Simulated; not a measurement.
Values are calculated unless marked as measured or tabulated.
Question: Coulomb parameter of the 6d shell of the seaborgium ion Sg+ in the model configuration [Rn] 5f14 6d3.5 7s1.5, as a second difference U = [E(n + 0.5) + E(n - 0.5) - 2 E(n)] / (0.5)^2 with all orbitals relaxed. "Bare": the charge of the atom changes with n. "Screened": the 7s shell takes up the change at fixed total charge, which measures U(6d,6d) + U(7s,7s) - 2 U(6d,7s). Code: a radial shooting solver on a logarithmic mesh with Libxc functionals. Model: scalar-relativistic Kohn-Sham, LDA (Slater exchange, Perdew-Wang correlation), spin-unpolarised, spherical densities, finite nucleus; Fermi nuclear charge, rms radius 5.97 fm (estimated from 0.836 A^(1/3) + 0.57 fm). Estimate both.

Answer: U(bare) = 8.813 eV, U(screened by 7s) = 0.352 eV, against the Slater integral F0(6d,6d) = 11.330 eV with frozen orbitals.

Timing: 5 timed runs behind this needed 0.18 to 0.19 s of wall time each (median 0.19 s), on one thread (processor not recorded).
